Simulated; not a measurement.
Pu, 94 electrons, occupied as [Rn] 5f6 6d1 7s1 (not the ground configuration).

All-electron calculation, Dirac Kohn-Sham, PBE, spin-unpolarised, spherical densities, point nucleus; open shells fill j = l - 1/2 first. Program: a radial shooting solver on a logarithmic mesh with Libxc functionals.

Energy parts (eV):
total: -807962.01
kinetic: 1004117.62
electron-nucleus: -2099138.15
Hartree: 300625.24
exchange-correlation: -13566.73

Orbitals (lengths in bohr, moments of r in powers of bohr; r(max) is where P^2 peaks):
orbital  occ.  eigenvalue (eV)   <1/r>      <r^2>    r(max)  small-component weight
1s1/2       2        -122101.6   128.1  0.0002456  0.007793                1.34e-01
2s1/2       2        -22986.67   32.51   0.003608   0.04692                3.18e-02
2p1/2       2        -22172.44   32.37   0.002476   0.03330                3.19e-02
2p3/2       4        -17907.35   23.36   0.003640   0.04251                2.67e-02
3s1/2       2        -5839.829   11.79    0.02336    0.1326                1.09e-02
3p1/2       2        -5471.282   11.67    0.02096    0.1226                1.09e-02
3p3/2       4        -4482.865   9.287    0.02706    0.1409                9.36e-03
3d3/2       4        -3907.412   9.191    0.02024    0.1082                9.26e-03
3d5/2       6        -3709.482   8.722    0.02186    0.1130                8.88e-03
4s1/2       2        -1504.274   5.052     0.1079    0.2949                4.00e-03
4p1/2       2        -1337.451   4.934     0.1074    0.2907                3.90e-03
4p3/2       4        -1076.959   4.116     0.1344    0.3258                3.31e-03
4d3/2       4        -813.8058   3.938     0.1331    0.3132                3.10e-03
4d5/2       6        -766.2715   3.773     0.1415    0.3232                2.96e-03
4f5/2       6        -420.0845   3.515     0.1335    0.2735                2.62e-03
4f7/2       8        -407.4670   3.453     0.1376    0.2779                2.56e-03
5s1/2       2        -334.3973   2.254     0.4578    0.6094                1.31e-03
5p1/2       2        -268.7056   2.140     0.4955    0.6259                1.21e-03
5p3/2       4        -205.5257   1.834     0.6211    0.6981                1.01e-03
5d3/2       4        -109.8423   1.611     0.7801    0.7505                8.07e-04
5d5/2       6        -100.4641   1.548     0.8342    0.7740                7.62e-04
6s1/2       2         -47.7616  0.9393      2.263     1.297                3.13e-04
6p1/2       2         -28.9756  0.8251      2.888     1.417                2.45e-04
6p3/2       4         -19.2258  0.6908      3.948     1.625                1.79e-04
7s1/2       1          -3.5947  0.2961      20.42     3.536                3.13e-05
5f5/2       6          -1.4563  0.9637      2.806    0.9852                3.26e-04
6d3/2       1          -1.2042  0.3597      17.96     2.443                4.64e-05
6d5/2       0          -0.8577  0.3224      23.03     2.652                3.68e-05
5f7/2       0          -0.4758  0.9205      3.445     1.007                3.03e-04

The highest occupied level is 6d3/2 at -1.204 eV. The density falls to 0.001 e/bohr^3 at r = 5.09 bohr. Summed over all electrons, <r^2> = 98.52 bohr^2, which gives a Langevin (diamagnetic) susceptibility term of -78 x 10^-6 cm^3/mol.

Run time: the calculation behind this took 0.33 s of wall time on one thread (processor not recorded).
